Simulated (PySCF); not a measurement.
**C2H5CuN2: core ionisation energies**

Compound: Cu(NCMe)(NH2), C₂H₅CuN₂ (singlet state).
Structure used (PBE0-D3(BJ)/def2-SVP), in Å, numbered top down from 1:
```xyz
10
C2H5CuN2 angstrom
Cu     0.0141    0.1287   -1.7426
N     -0.0021    0.0829    0.0995
C      0.0012    0.0314    1.2551
C      0.0038   -0.0402    2.7005
H     -0.0166    0.9712    3.1322
H      0.9085   -0.5596    3.0495
H     -0.8795   -0.5943    3.0507
N      0.0327    0.2668   -3.5572
H      0.8397   -0.1896   -3.9866
H     -0.7772   -0.1741   -3.9967
```

Theory: delta-SCF UKS SCAN, pcX-2 on the ionised atom (unc-x2c-TZVPall on a metal), pcseg-1 elsewhere, spin-free X2C in PySCF 2.14.0. These are vertical core ionisation energies against the vacuum level, from separate self-consistent calculations with and without the core hole.

Give the core binding energies atom by atom.

```tsv
atom(s)	bonded to	level	binding energy (eV)	2p1/2 (eV)	count
C4	C and 3 H	C 1s	293.00	–	1
N8	2 H and Cu	N 1s	402.19	–	1
Cu1	2 N	Cu 2p3/2	937.32	957.97	1
```

Which effective nuclear charge Zeff reproduces each element's mean 1s value in the hydrogen-like formula E = 13.606 eV × Zeff²?

C (Z = 6): mean 293.0 eV, Zeff = 4.64, Z − Zeff = 1.36; N (Z = 7): mean 402.2 eV, Zeff = 5.44, Z − Zeff = 1.56. Means run over the listed sites, weighted by atom count.

The list is incomplete; no value stands for C 1s of C3 or N 1s of N2 (atom 2) (hole states with ⟨S²⟩ of 1 or more are left out). The 2p values aren't plain energy differences: one relaxed spin-free 2p hole is combined with a matrix within the shell (ground-state 2p orbital-energy differences and spin–orbit coupling). 2p3/2, the mean of its two sublevels, lies a third of the splitting below the shell's mean and 2p1/2 two thirds above it; the statistical areas are 2:1. 2p1/2 minus 2p3/2 (ligand field included): Cu 20.65 eV. Satellites of the metal's 2p lines aren't described. Geometry: PBE0-D3(BJ)/def2-SVP; no solvent, vibrations or thermal averaging. Metal 2p energies of this one-determinant scheme are less reliable than its 1s energies.

Timing: the PySCF run behind this (10 atoms in its input) took 83 s of wall time on one thread of Arm Neoverse N1, with a peak memory of 0.49 GiB. The host was shared with other jobs, which can slow a run.
